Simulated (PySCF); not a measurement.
**Electric field gradients of W(CH)(OH)3 ([CH]#[W]([OH])([OH])[OH], CH$_{4}$O$_{3}$W)**

Bonds: W1-C2 1.745 Å, W1-O4 1.894 Å, W1-O6 1.895 Å, W1-O8 1.895 Å. C2 carries H3; O4 carries H5; O6 carries H7; O8 carries H9.

[PySCF integrals, density fitting: field gradients with picture change; PBE0/pcSseg-1 (x2c-TZVPall-2c with s functions decontracted on W), 2c X2C, spin–orbit coupling included (SNSO), isolated molecule, Gaussian nuclear model, PBE0-D3(BJ)/def2-SVP geometry]

Quadrupole moments (barn): 17O -0.02558.

**Question.** Give Vzz, the asymmetry η and eQq/h.

**Answer.** 
| nucleus | atoms | Vzz (au) | η | eQq/h (MHz) |
| --- | --- | --- | --- | --- |
| 17O | O4/O6/O8 | 1.223 | 0.15 | -7.35 |

**Question.** What do the heavy atoms' gradients become without picture change?

**Answer.** 
| atoms | with picture change | without |
| --- | --- | --- |
| W1 | 1.672 | 2.778 |

Vzz in au. Without picture change the untransformed operator acts on decoupled orbitals, whose amplitude near the nucleus is too large.

The PySCF run behind this (9 atoms in its input) needed 2.9 min of wall time on one thread of AMD EPYC 7R43, with a peak memory of 1.4 GiB. The host was shared, so the time is rough.
